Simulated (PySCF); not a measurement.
## Finite-field polarisability of K⁺ (potassium, charge +1)

[Ar], closed-shell 1S. Computed with PySCF 2.14 in x2c-TZVPPall with one added diffuse shell each of s, p, d type (7s5p4d, 42 functions), with scalar relativity by spin-free X2C-1e. Frozen: [Ne]. Energy changes in a uniform field (μhartree):

```
axis  F (au)        HF       MP2      CCSD   CCSD(T)
   x  0.0062   -99.792  -100.901  -101.194  -101.467
   x  0.0124  -399.203  -403.647  -404.818  -405.910
```

(1) Derive α along x at CCSD(T) from the two fields.

(2) And the mean polarisability at each level?

Results:

(1) With ΔE = −αF²/2 − γF⁴/24, α = −(16 ΔE(F) − ΔE(2F))/(6F²) = 5.279 bohr³.

(2) HF 5.192, MP2 5.250, CCSD 5.265, CCSD(T) 5.279 bohr³.
